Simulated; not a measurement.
Several starts with the same atoms were relaxed. CH6Cl2Si2, drawn as C[Si]([SiH3])(Cl)Cl. Multiplicity 1 throughout.

Atoms are numbered as in this geometry, which each start damages in one way:

```xyz
11

C     -1.5459    -0.6471    -0.1738
Si    -0.2691     0.7138    -0.2003
Si     1.7196    -0.1260     0.3674
Cl    -0.8098     2.2069     1.1637
Cl    -0.1568     1.5302    -2.1247
H     -2.5349    -0.2314    -0.4558
H     -1.2573    -1.4383    -0.8958
H     -1.6032    -1.0799     0.8460
H      2.7252     0.9464     0.3464
H      2.0955    -1.1750    -0.5917
H      1.6367    -0.6996     1.7186
```
Charge 0, spin multiplicity 1.

A. positions of C1 and Si3 exchanged
B. H6 moved onto Si3
C. bond Si2-Cl4 stretched by 0.9 A
D. H10 moved onto Si2
E. bond C1-H7 stretched by 1.4 A
F. all coordinates scaled by 1.20

Problem. Which starts end as the molecule drawn (same bond graph) with B3LYP (VWN5)-D3(BJ)/def2-TZVP, restricted as run?

Solution. A, C, D, E, F. The others end as: B → complex of CH2Cl2Si + H4Si (closest contact Si···H 2.9 Å), C=[Si](Cl)Cl.[SiH4].

```csv
,first stationary point,ΔE (kcal/mol)
A,minimum,0.0
B,very flat minimum,56.8
C,minimum,0.0
D,minimum,0.0
E,minimum,0.0
F,minimum,0.0
```

ΔE is the electronic energy of the final structure above the lowest one found. Bonds are judged by distance (1.2 times the sum of covalent radii, 1.32 for bridging hydrogen, 1.5 where pieces are held stiffly; atoms across a flat four-ring of two O, N, S or halogen bridges, and doubly bridged s-block atoms, are not joined). An optimiser finds the nearest stationary point, so a lower structure may exist.
B: Distances between the pieces and their soft modes are only loosely converged.
